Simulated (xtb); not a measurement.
HF₅OW (SMILES [OH][W]([F])([F])([F])([F])[F]), singlet, geometry from GFN2-xTB (such geometries of metal compounds can be far from the true shape). W–O–H is exactly linear here, where a bent hydroxide is expected, and the dipole moment depends on this.

The xtb input:
```
$ xtb mol.xyz --gfn 1 --etemp 1000 --json

# file mol.xyz
8

W      0.00634034    -0.01303555     0.00301076
F     -0.78081071     1.60532460    -0.37077427
F      1.41436142     0.93232006     0.77031304
F      0.84277491     0.09380034    -1.65648816
F     -0.89290696     0.00926971     1.63268256
F     -1.46449346    -0.82925000    -0.79411864
O      0.78305903    -1.60994707     0.37184191
H      1.19601609    -2.45897504     0.56793790
```

**Question.** Give the dipole moment at the level GFN1-xTB (xtb).

**Answer.** 4.59 D

**Question.** Predict the HOMO-LUMO gap from GFN1-xTB.

**Answer.** 6.29 eV

**Question.** What is the computed total energy (a free energy at this electronic temperature) (GFN1-xTB)?

**Answer.** -33.6469 Eh

**Question.** Predict the Mulliken partial charges in atom order from GFN1-xTB.

**Answer.** W1 2.97, F2 -0.51, F3 -0.52, F4 -0.52, F5 -0.52, F6 -0.52, O7 -0.77, H8 0.40
